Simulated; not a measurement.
Values are calculated unless marked as measured or tabulated.
Isoelectronic series with 19 electrons, each ion in its NIST ground configuration. Level of theory: Dirac Kohn-Sham, PBE, spin-unpolarised, spherical densities, point nucleus; open shells are shared between the two j in proportion to 2j + 1 (a radial shooting solver on a logarithmic mesh with Libxc functionals). Total energies (hartree) and mean radii <r> (bohr) (* marks an orbital that is empty in some or all of the ions):

[
 {"ion": "Ra69+", "configuration": "[Ar] 3d1", "E (hartree)": "-19571.3254", "4p3/2*": "0.2944", "4p1/2*": "0.2747", "4s1/2*": "0.2823", "3d5/2": "0.1354", "3d3/2": "0.1310"},
 {"ion": "Th71+", "configuration": "[Ar] 3d1", "E (hartree)": "-20630.2110", "4p3/2*": "0.2864", "4p1/2*": "0.2660", "4s1/2*": "0.2736", "3d5/2": "0.1318", "3d3/2": "0.1273"},
 {"ion": "U73+", "configuration": "[Ar] 3d1", "E (hartree)": "-21728.9491", "4p3/2*": "0.2787", "4p1/2*": "0.2578", "4s1/2*": "0.2653", "3d5/2": "0.1285", "3d3/2": "0.1239"},
 {"ion": "Pu75+", "configuration": "[Ar] 3d1", "E (hartree)": "-22869.3719", "4p3/2*": "0.2714", "4p1/2*": "0.2499", "4s1/2*": "0.2573", "3d5/2": "0.1253", "3d3/2": "0.1206"},
 {"ion": "Cm77+", "configuration": "[Ar] 3d1", "E (hartree)": "-24053.5228", "4p3/2*": "0.2644", "4p1/2*": "0.2423", "4s1/2*": "0.2496", "3d5/2": "0.1223", "3d3/2": "0.1175"},
 {"ion": "Cf79+", "configuration": "[Ar] 3d1", "E (hartree)": "-25283.6911", "4p3/2*": "0.2578", "4p1/2*": "0.2350", "4s1/2*": "0.2422", "3d5/2": "0.1194", "3d3/2": "0.1145"},
 {"ion": "Fm81+", "configuration": "[Ar] 3d1", "E (hartree)": "-26562.4563", "4p3/2*": "0.2515", "4p1/2*": "0.2280", "4s1/2*": "0.2351", "3d5/2": "0.1166", "3d3/2": "0.1116"},
 {"ion": "No83+", "configuration": "[Ar] 3d1", "E (hartree)": "-27892.7422", "4p3/2*": "0.2454", "4p1/2*": "0.2212", "4s1/2*": "0.2283", "3d5/2": "0.1139", "3d3/2": "0.1088"}
]

Run times: 8 timed runs behind this took 0.11 s of wall time each, on one thread (processor not recorded).
